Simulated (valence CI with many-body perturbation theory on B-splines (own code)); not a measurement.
**Bh⁴²⁺: electric-dipole lines**

Method: valence CI with perturbative core correlation (CI+MBPT): five valence electrons over a frozen Dirac-Fock core [Kr] 4d10 4f14, a basis of 9 s, 9 p, 8 d, 6 f, 3 g, 1 h functions for each j, with the one-electron correlation potential Σ1 (screened to all orders), the two-electron term Σ2, the three-electron term Σ3, Breit, model QED; selected single and double excitations, second order for the rest (own B-spline code, finite nucleus).

No measured spectrum was set against this ion. As an estimate, large intervals hold to a few tenths of a per cent, small ones and those within an open d or f shell to about a per cent. The list stops below the first excitations out of the core. The start configuration was taken from a lighter ion of the sequence.

Lines 1 to 17 of 17 in falling wavelength, among levels below 323.93 eV, chosen from the strongest by gf and those to the six lowest levels. Wavelengths and rates use the calculated energies. Electric multipoles are in the length gauge, E1 and E2 with the static RPA response of the core. Weak lines are less certain than strong ones. Lines between different terms over intervals too small for the method are left out, as are lines whose strength nearly cancels. The highest levels of a list are the least certain.

Levels are named by their leading jj configuration (3d3/2^4 stands for four electrons in 3d with j = 3/2), which in mixed levels can hold well under half, so a name can repeat and another be missing.

```
λ vac (Å)                       Upper                       Lower   A (s⁻¹)  S (a.u.) with core polarisation  S without
     6175  (5s^2 5p1/2^2 5d5/2) J=5/2  (5s^2 5p1/2 5p3/2^2) J=3/2  9.67e+01                         6.74e-05   8.14e-05
     5819  (5s^2 5p1/2 5p3/2^2) J=5/2  (5s^2 5p1/2^2 5d5/2) J=5/2  3.33e+02                         1.94e-04   2.30e-04
    331.7  (5s^2 5p1/2 5p3/2^2) J=3/2  (5s^2 5p1/2^2 5d3/2) J=3/2  1.79e+04                         1.29e-06   1.78e-06
    298.6  (5s^2 5p1/2 5p3/2^2) J=5/2  (5s^2 5p1/2^2 5d3/2) J=3/2  1.98e+06                         1.56e-04   1.87e-04
    262.8  (5s^2 5p1/2 5p3/2^2) J=1/2  (5s^2 5p1/2^2 5d3/2) J=3/2  8.28e+05                         1.48e-05   1.57e-05
    127.9  (5s 5p1/2^2 5p3/2^2) J=5/2  (5s^2 5p1/2 5p3/2^2) J=5/2  1.53e+10                         9.48e-02   1.11e-01
    122.6  (5s 5p1/2^2 5p3/2^2) J=5/2  (5s^2 5p1/2 5p3/2^2) J=3/2  2.07e+10                         1.13e-01   1.32e-01
    119.8  (5s 5p1/2^2 5p3/2^2) J=1/2  (5s^2 5p1/2 5p3/2^2) J=1/2  4.68e+10                         7.95e-02   9.26e-02
    118.8  (5s 5p1/2^2 5p3/2^2) J=3/2  (5s^2 5p1/2 5p3/2^2) J=1/2  4.48e+07                         1.48e-04   1.63e-04
    112.7  (5s 5p1/2^2 5p3/2^2) J=3/2  (5s^2 5p1/2 5p3/2^2) J=5/2  5.52e+10                         1.56e-01   1.81e-01
    109.5  (5s 5p1/2^2 5p3/2^2) J=1/2  (5s^2 5p1/2 5p3/2^2) J=3/2  2.27e+08                         2.93e-04   3.25e-04
    108.6  (5s 5p1/2^2 5p3/2^2) J=3/2  (5s^2 5p1/2 5p3/2^2) J=3/2  1.67e+10                         4.23e-02   4.90e-02
    81.03  (5s^2 5p1/2^2 5d3/2) J=3/2  (5s^2 5p1/2^2 5p3/2) J=3/2  4.70e+10                         4.93e-02   5.54e-02
    64.44  (5s^2 5p1/2^2 5d5/2) J=5/2  (5s^2 5p1/2^2 5p3/2) J=3/2  6.14e+11                         4.86e-01   5.45e-01
    42.53  (5s 5p1/2^2 5p3/2^2) J=5/2  (5s^2 5p1/2^2 5p3/2) J=3/2  4.87e+11                         1.11e-01   1.27e-01
    40.83  (5s 5p1/2^2 5p3/2^2) J=1/2  (5s^2 5p1/2^2 5p3/2) J=3/2  1.16e+12                         7.79e-02   8.92e-02
    40.71  (5s 5p1/2^2 5p3/2^2) J=3/2  (5s^2 5p1/2^2 5p3/2) J=3/2  2.38e+12                         3.17e-01   3.63e-01
```

Run time: the run behind this needed 1.9 min of wall time on one thread of Arm Neoverse V2. The host was shared with other jobs.
